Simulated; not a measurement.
Reactions of FH$_{2}$NO$_{2}$W (`[NH2][W](=[O])(=[O])[F]`).

Gas-phase electronic energies from the program, PBE0-D4/def2-TZVP geometries. CCSD(T)/CBS adds triple-zeta CCSD(T) − MP2 to the extrapolated MP2 energy (def2 sets, frozen cores). This one scheme is used for every species. Functionals use def2-TZVPP. def2 core potentials past Kr. For Ga, In, Ti, W outer-core shells are correlated without core-valence functions, which leaves a few kJ/mol of doubt a bond. Scalar relativity is left out up to krypton. Each species was taken in one conformer, which may not be the lowest.

| reaction | CCSD(T)/CBS(def2) (kcal/mol) |
| --- | --- |
| `[NH2][W](=[O])(=[O])[F]` + `FC1NCO1` → `[O]=[W](=[O])([F])[F]` + `NC1NCO1` | ? |
| `[NH2][W](=[O])(=[O])[F]` + `C[N](C)[GaH2]` → `C[N](C)[W](=[O])(=[O])[F]` + `[NH2][GaH2]` | -4.7 |
| `[NH2][W](=[O])(=[O])[F]` + `CC1=CC(C(F)(F)F)=[O+][Ti-]([OH])([F])([Cl])[O]1` → `[NH2][W](=[O])(=[O])[OH]` + `CC1=CC(C(F)(F)F)=[O+][Ti-]([F])([F])([Cl])[O]1` | -2.2 |
| `[NH2][W](=[O])(=[O])[F]` + `COC(N)N` → `C[O][W](=[O])(=[O])[F]` + `NC(N)N` | -2.6 |
| `[NH2][W](=[O])(=[O])[F]` + H₂O → `[NH2][W](=[O])(=[O])[OH]` + H–F | 6.3 |
| `[NH2][W](=[O])(=[O])[F]` + `C[Si](Cl)(Cl)Cl` → `[CH3][W]([NH2])(=[O])=[O]` + `F[Si](Cl)(Cl)Cl` | 0.2 |
| `[NH2][W](=[O])(=[O])[F]` + `CC(C)[Si]Cl` → `[O]=[W](=[O])([F])[Cl]` + `CC(C)[Si]N` | ? |
| `[NH2][W](=[O])(=[O])[F]` + `C[N](C)[In]([OH])[Cl]` → `[O]=[W](=[O])([OH])[F]` + `C[N](C)[In]([NH2])[Cl]` | 0.2 |

Task: Fill in the missing values. (Best estimate.)

Result: the program gave: `[NH2][W](=[O])(=[O])[F]` + `FC1NCO1` → `[O]=[W](=[O])([F])[F]` + `NC1NCO1`: -6.7 kcal/mol; `[NH2][W](=[O])(=[O])[F]` + `CC(C)[Si]Cl` → `[O]=[W](=[O])([F])[Cl]` + `CC(C)[Si]N`: -3.8 kcal/mol.

Largest T1 diagnostic: 0.023, for `[O]=[W](=[O])([OH])[F]`.

Wall times of runs on species here (2 to 19 atoms): PBE0-D4/def2-TZVPP single point (24 runs), 0.15 to 7 s each on 2 to 11 threads, plus one NVIDIA H100 GPU for 5 of the runs; CCSD(T)/def2-TZVPP single point (24 runs), 0.25 s to 7.4 min each on 2 to 11 threads, plus one NVIDIA H100 GPU for 5 of the runs. They ran on various AMD EPYC, Arm Neoverse and Intel Xeon processors (where recorded). Some hosts and some GPUs were shared, so the times are rough. The program was a development build.
